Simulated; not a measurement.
Two structures of C2H7BF2, closed shell, reached by relaxing down either side of one saddle point (PBE0-D4/def2-TZVP). Energies are electronic, without zero-point energy. Computed with an electronic-structure code (basis: def2-TZVPP and def2-QZVPP); correlated methods freeze the cores. Extrapolation: Hartree–Fock as exp(−7.88 √X), correlation as X^−2.97. First:

B1  (-1.026, 0.760, -0.380)
C2  (0.099, -0.210, -0.849)
C3  (0.354, -1.413, 0.048)
F4  (-1.270, 1.895, -1.016)
F5  (-1.807, 0.502, 0.658)
H6  (1.029, 2.049, 1.545)
H7  (0.513, 1.745, 1.991)
H8  (-0.163, -0.533, -1.866)
H9  (1.012, 0.382, -0.986)
H10  (0.662, -1.103, 1.049)
H11  (1.141, -2.053, -0.356)
H12  (-0.545, -2.022, 0.162)
(Å)

Second:

B1  (-1.541, 1.768, 0.488)
C2  (1.023, -0.189, -0.469)
C3  (0.543, -1.553, -0.006)
F4  (-2.037, 1.784, -0.729)
F5  (-1.889, 0.782, 1.284)
H6  (1.103, 0.511, 0.368)
H7  (-0.813, 2.632, 0.865)
H8  (0.346, 0.244, -1.210)
H9  (2.011, -0.247, -0.932)
H10  (1.228, -1.988, 0.725)
H11  (0.468, -2.251, -0.843)
H12  (-0.442, -1.493, 0.461)
(Å)

Question: Which bonds change from the first to the second?

Answer: C₂H₅BF₂ ([CH3][CH2][B]([F])[F]) + H₂ → BHF₂ ([F][BH][F]) + C₂H₆ (CC); bonds formed: B1–H7, C2–H6; bonds broken: B1–C2, H6–H7.

Question: Give the saddle point's structure and its height above each. (To be estimated.)

Answer: The calculation gives: 199.8 kJ/mol above the first and 217.2 kJ/mol above the second (CCSD(T) at an estimated basis limit (MP2 extrapolated from triple and quadruple zeta, plus CCSD(T) − MP2 in triple zeta)).
```
12
angstrom
B -0.8049 1.1233 0.1229
C 0.3141 -0.0421 -0.5732
C 0.5163 -1.3463 0.1753
F -1.0172 2.1327 -0.7554
F -1.8727 0.4615 0.6288
H 0.3693 0.9023 0.5379
H -0.1021 1.6244 1.1615
H -0.3533 -0.1661 -1.4333
H 1.2445 0.3708 -0.9752
H 1.1806 -1.2231 1.0360
H 0.9618 -2.1068 -0.4695
H -0.4362 -1.7309 0.5439
```

The T1 diagnostic stays at or below 0.012.

Labels in which every atom is bracketed show which atoms are joined, not bond orders.

For scale, one of the runs: CCSD(T)/def2-TZVPP, 253 basis functions, launched by `dft run in.yaml --threads 8 --pin off --events-out ev --progress --plain --max-ram 19148MiB`. The run took 100 s on 8 CPU threads of an Arm Neoverse V1 (shared host), with 6.1 GiB of host memory at its peak.
